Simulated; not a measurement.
Born–Oppenheimer molecular dynamics of BF₂H₆NSi (11 atoms, charge 0, multiplicity 1). It starts from a rough guess of a transition structure, not a stationary point.

Computed with UHF/STO-3G.

```json
{
  "ensemble": "NVE (velocity Verlet)",
  "time step": "0.5 fs",
  "steps asked": "150",
  "starting velocities drawn for": "1000 K",
  "seed": "293308"
}
```

Frames 1 fs apart, positions in Å, forces in eV/Å.

Velocities at 55.0 fs (Å/ps):

```
B -2.28 23.20 12.92
Si 1.97 -5.12 2.57
F -1.56 -10.27 0.53
F 4.94 -13.10 -6.93
H -86.46 2.76 -7.75
N -11.32 19.11 -1.79
H 12.63 -32.42 0.00
H 0.77 10.43 -0.24
H -0.28 -9.72 -42.85
H 77.60 34.89 26.98
H 59.06 62.80 -40.86
```

```xyz
11
Properties=species:S:1:pos:R:3:forces:R:3 time_fs=55.0 energy_less_start_eV=-1.451 T=2247
B -0.628 -0.822 -0.394 2.83 0.30 0.80
Si 1.152 -0.919 0.612 -1.10 3.58 -3.74
F -0.583 -0.845 -1.711 -1.06 0.00 0.61
F -1.706 -0.882 0.321 -1.37 -0.07 -0.62
H -0.052 2.339 -0.554 -3.69 0.28 -0.45
N -1.034 1.884 -0.437 -4.55 -0.50 3.95
H 2.135 -0.804 -0.457 -0.24 0.42 1.02
H 1.246 0.137 1.580 0.34 -0.53 -0.06
H 1.358 -2.145 1.049 0.49 -3.33 2.00
H -1.535 2.125 0.563 3.61 -0.69 -3.44
H -1.974 2.066 -1.005 4.74 0.55 -0.07
11
Properties=species:S:1:pos:R:3:forces:R:3 time_fs=56.0 energy_less_start_eV=-2.198 T=2877
B -0.629 -0.799 -0.380 3.42 -0.06 -0.38
Si 1.154 -0.923 0.614 -0.92 3.48 -3.57
F -0.585 -0.856 -1.710 -1.02 0.17 1.19
F -1.702 -0.895 0.314 -2.00 -0.01 -0.11
H -0.152 2.344 -0.565 0.31 1.58 -0.97
N -1.047 1.903 -0.437 -5.04 -1.67 4.17
H 2.147 -0.834 -0.452 -0.33 0.56 1.01
H 1.248 0.144 1.579 0.41 -0.76 -0.12
H 1.360 -2.171 1.016 0.32 -3.00 1.97
H -1.442 2.156 0.573 2.02 -0.74 -3.41
H -1.894 2.131 -1.046 2.82 0.44 0.22
11
Properties=species:S:1:pos:R:3:forces:R:3 time_fs=57.0 energy_less_start_eV=-2.443 T=3088
B -0.627 -0.775 -0.368 3.71 -0.44 -1.41
Si 1.155 -0.927 0.614 -0.65 2.02 -2.87
F -0.587 -0.866 -1.709 -0.93 0.37 1.71
F -1.698 -0.908 0.306 -2.41 0.03 0.28
H -0.248 2.365 -0.585 5.12 3.17 -1.69
N -1.063 1.921 -0.435 -4.59 -3.91 3.67
H 2.155 -0.859 -0.438 -0.26 0.68 0.84
H 1.255 0.145 1.578 0.46 -0.84 -0.08
H 1.365 -2.225 1.002 -0.04 -1.41 1.51
H -1.330 2.181 0.552 -0.16 -0.32 -1.70
H -1.788 2.201 -1.085 -0.25 0.65 -0.25
11
Properties=species:S:1:pos:R:3:forces:R:3 time_fs=58.0 energy_less_start_eV=-2.163 T=2853
B -0.622 -0.753 -0.356 3.60 -0.82 -2.19
Si 1.157 -0.929 0.614 -0.44 0.17 -2.02
F -0.590 -0.876 -1.706 -0.80 0.57 2.14
F -1.696 -0.922 0.299 -2.51 0.09 0.50
H -0.298 2.415 -0.620 6.00 2.57 -1.65
N -1.083 1.936 -0.430 -0.68 -4.76 0.77
H 2.161 -0.877 -0.415 -0.05 0.76 0.51
H 1.265 0.137 1.575 0.48 -0.79 0.05
H 1.370 -2.292 1.002 -0.41 0.45 0.96
H -1.219 2.203 0.515 -2.18 0.72 1.66
H -1.684 2.277 -1.127 -3.02 1.03 -0.74
11
Properties=species:S:1:pos:R:3:forces:R:3 time_fs=59.0 energy_less_start_eV=-1.712 T=2467
B -0.613 -0.731 -0.346 3.08 -1.22 -2.67
Si 1.158 -0.932 0.613 -0.37 -1.34 -1.21
F -0.593 -0.885 -1.703 -0.64 0.78 2.43
F -1.695 -0.935 0.293 -2.27 0.20 0.54
H -0.293 2.488 -0.671 2.96 -0.42 -0.35
N -1.103 1.948 -0.424 4.02 -2.72 -3.93
H 2.166 -0.888 -0.388 0.25 0.78 0.11
H 1.281 0.122 1.574 0.48 -0.62 0.24
H 1.371 -2.355 1.011 -0.67 1.90 0.50
H -1.128 2.232 0.494 -2.97 1.84 4.06
H -1.608 2.362 -1.174 -3.87 0.82 0.28
11
Properties=species:S:1:pos:R:3:forces:R:3 time_fs=60.0 energy_less_start_eV=-1.208 T=2036
B -0.602 -0.710 -0.339 2.20 -1.67 -2.87
Si 1.159 -0.935 0.612 -0.36 -2.28 -0.56
F -0.597 -0.895 -1.699 -0.45 0.98 2.60
F -1.695 -0.948 0.286 -1.74 0.37 0.44
H -0.260 2.557 -0.725 0.21 -2.90 0.95
N -1.120 1.958 -0.422 6.14 0.46 -5.83
H 2.174 -0.892 -0.359 0.55 0.75 -0.28
H 1.301 0.101 1.574 0.46 -0.41 0.45
H 1.365 -2.400 1.025 -0.81 2.76 0.16
H -1.065 2.278 0.509 -2.86 1.93 2.70
H -1.568 2.455 -1.218 -3.34 0.01 2.24
11
Properties=species:S:1:pos:R:3:forces:R:3 time_fs=61.0 energy_less_start_eV=-0.784 T=1675
B -0.588 -0.690 -0.334 1.11 -2.17 -2.85
Si 1.160 -0.939 0.610 -0.28 -2.62 -0.11
F -0.601 -0.903 -1.693 -0.25 1.17 2.63
F -1.696 -0.960 0.280 -1.02 0.61 0.25
H -0.223 2.599 -0.770 -1.29 -4.04 1.65
N -1.133 1.968 -0.423 6.66 3.38 -4.76
H 2.187 -0.889 -0.334 0.72 0.67 -0.54
H 1.325 0.076 1.579 0.39 -0.21 0.62
H 1.351 -2.419 1.040 -0.84 3.06 -0.07
H -1.030 2.341 0.549 -2.70 1.01 -0.45
H -1.560 2.548 -1.242 -2.51 -0.86 3.63
11
Properties=species:S:1:pos:R:3:forces:R:3 time_fs=62.0 energy_less_start_eV=-0.654 T=1567
B -0.574 -0.672 -0.332 -0.05 -2.68 -2.65
Si 1.160 -0.943 0.609 -0.03 -2.35 0.11
F -0.605 -0.912 -1.686 -0.05 1.34 2.54
F -1.697 -0.973 0.274 -0.23 0.89 0.03
H -0.199 2.603 -0.800 -1.98 -4.29 1.87
N -1.141 1.981 -0.427 6.42 5.55 -3.09
H 2.207 -0.879 -0.313 0.67 0.55 -0.60
H 1.353 0.049 1.590 0.29 -0.09 0.68
H 1.330 -2.409 1.055 -0.78 2.83 -0.18
H -1.020 2.415 0.585 -2.49 -0.16 -2.78
H -1.576 2.633 -1.231 -1.77 -1.59 4.07
11
Properties=species:S:1:pos:R:3:forces:R:3 time_fs=63.0 energy_less_start_eV=-1.021 T=1881
B -0.560 -0.657 -0.332 -1.16 -3.15 -2.32
Si 1.161 -0.949 0.607 0.41 -1.40 0.11
F -0.608 -0.919 -1.677 0.15 1.47 2.32
F -1.699 -0.985 0.268 0.53 1.18 -0.16
H -0.193 2.567 -0.812 -2.05 -3.90 1.73
N -1.145 1.997 -0.434 5.49 6.69 -1.58
H 2.232 -0.864 -0.298 0.40 0.38 -0.45
H 1.384 0.021 1.607 0.14 -0.08 0.60
H 1.301 -2.373 1.068 -0.65 2.06 -0.14
H -1.034 2.487 0.595 -2.08 -1.17 -3.78
H -1.609 2.703 -1.181 -1.17 -2.08 3.68
11
Properties=species:S:1:pos:R:3:forces:R:3 time_fs=64.0 energy_less_start_eV=-1.752 T=2501
B -0.547 -0.645 -0.335 -2.11 -3.53 -1.87
Si 1.162 -0.955 0.605 0.95 0.24 -0.10
F -0.612 -0.926 -1.668 0.32 1.56 1.96
F -1.700 -0.996 0.262 1.17 1.44 -0.30
H -0.206 2.493 -0.808 -1.25 -2.74 1.10
N -1.146 2.018 -0.442 3.48 6.36 0.00
H 2.262 -0.846 -0.287 -0.02 0.16 -0.19
H 1.416 -0.007 1.629 -0.05 -0.14 0.38
H 1.266 -2.316 1.081 -0.47 0.69 0.08
H -1.067 2.548 0.570 -1.39 -1.87 -3.58
H -1.653 2.753 -1.097 -0.63 -2.17 2.52
11
Properties=species:S:1:pos:R:3:forces:R:3 time_fs=65.0 energy_less_start_eV=-2.270 T=2937
B -0.535 -0.635 -0.339 -2.86 -3.79 -1.32
Si 1.163 -0.961 0.604 1.48 2.37 -0.46
F -0.616 -0.932 -1.657 0.48 1.59 1.45
F -1.701 -1.007 0.255 1.66 1.66 -0.37
H -0.230 2.394 -0.794 0.85 -0.82 -0.20
N -1.144 2.043 -0.449 -0.05 4.24 1.73
H 2.292 -0.826 -0.278 -0.46 -0.08 0.07
H 1.448 -0.037 1.656 -0.25 -0.21 0.09
H 1.227 -2.254 1.093 -0.29 -1.15 0.51
H -1.114 2.591 0.511 -0.38 -2.07 -2.10
H -1.703 2.783 -0.990 -0.18 -1.76 0.59
11
Properties=species:S:1:pos:R:3:forces:R:3 time_fs=66.0 energy_less_start_eV=-2.012 T=2719
B -0.527 -0.630 -0.344 -3.35 -3.92 -0.67
Si 1.165 -0.966 0.602 1.92 4.30 -0.78
F -0.619 -0.937 -1.646 0.60 1.57 0.80
F -1.701 -1.017 0.249 1.99 1.83 -0.37
H -0.246 2.287 -0.781 3.41 0.95 -1.68
N -1.142 2.071 -0.456 -4.01 1.12 2.63
H 2.317 -0.806 -0.269 -0.78 -0.32 0.25
H 1.477 -0.069 1.683 -0.44 -0.23 -0.21
H 1.184 -2.203 1.111 -0.19 -2.85 0.96
H -1.165 2.615 0.433 0.85 -1.48 0.94
H -1.755 2.795 -0.876 0.00 -0.97 -1.89
```

Of the whole run (75 fs, mean temperature of the second half 2151 K): The conserved energy stayed within 3.1 meV per atom of its start (net change -0.86 meV per atom), so there is no drift, though single steps change it by up to 31 meV in the whole system, a sign of fast motions only just resolved. The system heated up, since it started high on the potential surface and ran downhill. A run of 0.075 ps of so small a system gives no equilibrium averages. The orbitals stay closed-shell, which can raise the energy where a bond breaks towards radicals; this wasn't checked here. Limits of this set-up: minimal basis.

Time of the run: 110 s on 1 thread of Arm Neoverse V1 (shared host), peak memory 0.09 GiB.
